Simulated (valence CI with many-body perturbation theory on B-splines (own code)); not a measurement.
## E1 transitions of Fm LXXXVII

Level of theory: valence CI with perturbative core correlation (CI+MBPT): four valence electrons over a frozen Dirac-Fock core [Ne], a basis of 11 s, 11 p, 10 d, 8 f, 5 g, 2 h functions for each j, with the one-electron correlation potential Σ1, the two-electron term Σ2, the three-electron term Σ3, Breit, model QED; selected CI, second order for the rest, scaled by the run's own slope (own B-spline code, finite nucleus).

No measured spectrum was set against this ion. As an estimate, large intervals hold to a few tenths of a per cent, small ones and those within an open d or f shell to about a per cent. Among the levels kept, up to 610 cm⁻¹ of a level comes from second order outside the variational space, and about a tenth of that is noise between levels of different J, which matters for small intervals.

Lines 151 to 200 of 524 in falling wavelength, among levels below 6009.3 eV, chosen from the strongest by gf and those to the six lowest levels. Wavelengths and rates use the calculated energies. Electric multipoles are in the length gauge with retardation, E1 and E2 with the static RPA response of the core. Weak lines are less certain than strong ones. Lines between different terms over intervals too small for the method are left out, as are lines whose strength nearly cancels. Where a level lies close to another of its J and parity, the split of strength between their lines is uncertain. The highest levels of a list are the least certain.

Levels are named by their leading jj configuration (3d3/2^4 stands for four electrons in 3d with j = 3/2), which in mixed levels can hold well under half, so a name can repeat and another be missing. Letters in brackets count levels of one name in rising energy.

```tsv
λ vac (Å)	Upper	Lower	A (s⁻¹)	S (a.u.)
18.17	(3s 3p3/2^2 3d5/2) J=2 [c]	(3s 3p3/2^3) J=1	2.89e+12	4.27e-02
18.16	(3s^2 3d3/2 3d5/2) J=1	(3s^2 3p3/2 3d3/2) J=0	8.12e+11	7.20e-03
18.12	(3p1/2^2 3d3/2 3d5/2) J=4	(3s 3p1/2 3d3/2^2) J=3	5.19e+11	1.37e-02
18.12	(3s 3p1/2 3p3/2 3d5/2) J=2 [c]	(3s 3p1/2 3p3/2^2) J=2 [b]	5.27e+11	7.73e-03
18.11	(3s 3p1/2 3p3/2 3d5/2) J=1 [b]	(3s 3p1/2 3p3/2^2) J=0	9.25e+11	8.13e-03
18.07	(3s 3p1/2 3p3/2 3d5/2) J=3 [d]	(3s 3p1/2 3p3/2^2) J=2 [b]	1.65e+12	3.37e-02
18.06	(3s 3p1/2 3d3/2 3d5/2) J=1 [a]	(3s 3p1/2 3p3/2 3d3/2) J=1 [a]	7.23e+11	6.30e-03
18.05	(3s 3p1/2 3d3/2 3d5/2) J=4 [b]	(3s 3p1/2 3p3/2 3d3/2) J=4	2.18e+11	5.69e-03
18.04	(3s 3p1/2 3d3/2 3d5/2) J=2 [a]	(3s 3p1/2 3p3/2 3d3/2) J=2 [a]	5.93e+11	8.59e-03
18.03	(3s 3p1/2 3d3/2 3d5/2) J=4 [c]	(3s 3p1/2 3p3/2 3d3/2) J=3 [c]	6.96e+11	1.81e-02
18.02	(3s^2 3p3/2 3d5/2) J=3	(3s^2 3p3/2^2) J=2	2.76e+12	5.58e-02
18.02	(3p1/2^2 3d5/2^2) J=2	(3p1/2^2 3p3/2 3d5/2) J=2	1.18e+12	1.70e-02
18.00	(3s 3p1/2 3d5/2^2) J=1 [b]	(3s 3p1/2 3p3/2 3d5/2) J=1 [c]	8.17e+11	7.06e-03
17.98	(3s 3p1/2 3d3/2 3d5/2) J=1 [a]	(3s 3p1/2 3p3/2 3d3/2) J=0	8.34e+11	7.18e-03
17.98	(3s^2 3d5/2^2) J=0	(3s^2 3p3/2 3d5/2) J=1	3.71e+12	1.06e-02
17.97	(3s 3p1/2 3d5/2^2) J=3 [a]	(3s 3p1/2 3p3/2 3d5/2) J=3 [b]	1.49e+12	2.99e-02
17.95	(3s 3p1/2 3d5/2^2) J=1 [b]	(3s 3p1/2 3p3/2 3d5/2) J=2 [c]	6.44e+11	5.52e-03
17.94	(3s^2 3d3/2 3d5/2) J=4	(3s^2 3p3/2 3d3/2) J=3	1.53e+12	3.93e-02
17.93	(3s 3p1/2 3p3/2 3d5/2) J=4 [c]	(3s 3p1/2 3p3/2^2) J=3	1.31e+12	3.36e-02
17.92	(3s 3p1/2 3d5/2^2) J=2 [b]	(3s 3p1/2 3p3/2 3d5/2) J=2 [b]	9.41e+11	1.33e-02
17.89	(3p1/2^2 3d5/2^2) J=0	(3p1/2^2 3p3/2 3d5/2) J=1	1.89e+12	5.33e-03
17.83	(3s 3p1/2 3d5/2^2) J=2 [a]	(3s 3p1/2 3p3/2 3d5/2) J=2 [a]	1.90e+12	2.66e-02
17.83	(3s^2 3d5/2^2) J=2	(3s^2 3p3/2 3d5/2) J=2	2.14e+12	3.00e-02
17.82	(3s 3p1/2 3d5/2^2) J=5	(3s 3p1/2 3p3/2 3d5/2) J=5	7.54e+11	2.32e-02
17.82	(3s^2 3d5/2^2) J=4	(3s^2 3p3/2 3d5/2) J=4	8.51e+11	2.14e-02
17.80	(3p1/2^2 3d3/2 3d5/2) J=3	(3s 3p1/2 3d3/2^2) J=2 [a]	4.02e+11	7.84e-03
17.79	(3p1/2^2 3d5/2^2) J=4	(3p1/2^2 3p3/2 3d5/2) J=4	4.14e+11	1.04e-02
17.78	(3s 3p3/2^2 3d5/2) J=3 [c]	(3s 3p3/2^3) J=2	2.15e+12	4.18e-02
17.74	(3s 3p1/2 3d3/2 3d5/2) J=4 [c]	(3s 3p1/2 3p3/2 3d3/2) J=3 [b]	7.04e+11	1.75e-02
17.71	(3s 3p3/2^2 3d5/2) J=2 [b]	(3s 3p3/2^3) J=2	4.83e+11	6.62e-03
17.70	(3s 3p1/2^2 3d5/2) J=2	(3s 3p1/2^2 3p3/2) J=2	2.08e+11	2.85e-03
17.67	(3s 3p1/2 3d5/2^2) J=1 [a]	(3s 3p1/2 3p3/2 3d5/2) J=1 [a]	8.47e+11	6.92e-03
17.61	(3s 3p1/2 3d5/2^2) J=4 [a]	(3s 3p1/2 3p3/2 3d5/2) J=4 [a]	8.24e+11	2.00e-02
17.55	(3s 3p1/2 3d3/2 3d5/2) J=3 [b]	(3s 3p1/2 3p3/2 3d3/2) J=3 [a]	2.94e+11	5.49e-03
17.27	(3s 3p1/2 3p3/2 3d5/2) J=3 [c]	(3s 3p1/2 3p3/2^2) J=2 [a]	2.77e+11	4.93e-03
9.582	(3s^2 3p3/2^2) J=2	(3s^2 3p1/2 3d3/2) J=2	4.24e+09	9.20e-06
9.527	(3s^2 3p3/2^2) J=2	(3s 3p1/2^2 3p3/2) J=1	3.78e+10	8.07e-05
9.314	(3s^2 3p3/2^2) J=0	(3s 3p1/2^2 3p3/2) J=1	3.41e+10	1.36e-05
9.299	(3s^2 3p3/2^2) J=2	(3s 3p1/2^2 3p3/2) J=2	1.29e+10	2.56e-05
6.862	(3s 3p3/2 3d3/2^2) J=3 [a]	(3s^2 3d3/2^2) J=2	2.34e+12	2.62e-03
6.821	(3s 3p3/2^2 3d5/2) J=4 [a]	(3s^2 3p3/2 3d5/2) J=3	5.81e+12	8.19e-03
6.756	(3s 3p3/2^2 3d5/2) J=0	(3s^2 3p3/2 3d5/2) J=1	1.26e+13	1.92e-03
6.748	(3s 3p3/2^2 3d3/2) J=3 [a]	(3s^2 3p3/2 3d3/2) J=2	7.90e+12	8.39e-03
6.735	(3s 3p1/2 3p3/2 3d3/2) J=2 [a]	(3s^2 3p1/2 3d3/2) J=2	6.95e+11	5.24e-04
6.721	(3s 3p1/2 3p3/2^2) J=2 [a]	(3s^2 3p1/2 3p3/2) J=2	1.41e+11	1.05e-04
6.709	(3s 3p1/2 3p3/2 3d5/2) J=2 [a]	(3s^2 3p1/2 3d5/2) J=2	4.26e+12	3.17e-03
6.707	(3s 3p1/2 3p3/2 3d3/2) J=2 [a]	(3s 3p1/2^2 3p3/2) J=1	7.62e+11	5.67e-04
6.706	(3s 3p3/2 3d3/2^2) J=2 [a]	(3s 3p1/2 3p3/2 3d3/2) J=1 [d]	7.44e+12	5.53e-03
6.698	(3s 3p1/2 3p3/2 3d3/2) J=1 [a]	(3s^2 3p1/2 3d3/2) J=2	4.17e+11	1.85e-04
6.696	(3s 3p3/2^2 3d3/2) J=2 [b]	(3s^2 3p3/2 3d3/2) J=1	6.92e+12	5.13e-03
```

Run time: the run behind this took 1.8 min on one thread of Arm Neoverse V2. The host was shared with other jobs.
